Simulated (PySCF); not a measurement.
A homologous series of growing length: silicon-germanium chain methyl/methyl. Isolated molecules, 0 K electronic values unless said otherwise. One relaxed conformer stands for each flexible species; it need not be the lowest. Strings in code marks are SMILES.

The brightest of the four lowest singlets (TDA) from two functionals at the same geometries (B3LYP-D3(BJ)/def2-SVP), both in PySCF: PBE-D3(BJ)/def2-TZVP and ωB97X-D3(BJ)/def2-TZVP. Excitations are Tamm–Dancoff values on a coarser integration grid. The basis has no diffuse functions, so Rydberg states are missing or too high.

| species | ωB97X-D3(BJ)/def2-TZVP (eV) |
|---|---|
| n = 1 (`C[SiH2][GeH2][CH3]` (C–Si–Ge–C torsion 179°)) | 8.06 |
| n = 2 (`C[SiH2][GeH2][SiH2][GeH2][CH3]`) | 6.64 |
| n = 3 (`C[SiH2][GeH2][SiH2][GeH2][SiH2][GeH2][CH3]`) | 6.08 |
| n = 4 (`[GeH2]([CH3])[SiH2][GeH2][SiH2][GeH2][SiH2][GeH2][SiH2]C`) | 5.75 |

**Question.** What does PBE-D3(BJ)/def2-TZVP give for each?

**Answer.** 
- n = 1 (`C[SiH2][GeH2][CH3]` (C–Si–Ge–C torsion 179°)): 7.04
- n = 2 (`C[SiH2][GeH2][SiH2][GeH2][CH3]`): 5.79
- n = 3 (`C[SiH2][GeH2][SiH2][GeH2][SiH2][GeH2][CH3]`): 5.14
- n = 4 (`[GeH2]([CH3])[SiH2][GeH2][SiH2][GeH2][SiH2][GeH2][SiH2]C`): 4.69
Over these rows, drawn at random from the members with no instability flagged (it was tested for open shells, ions and some series alone), PBE minus ωB97X-D3(BJ): mean -0.97 eV, from -1.07 eV to -0.85 eV.
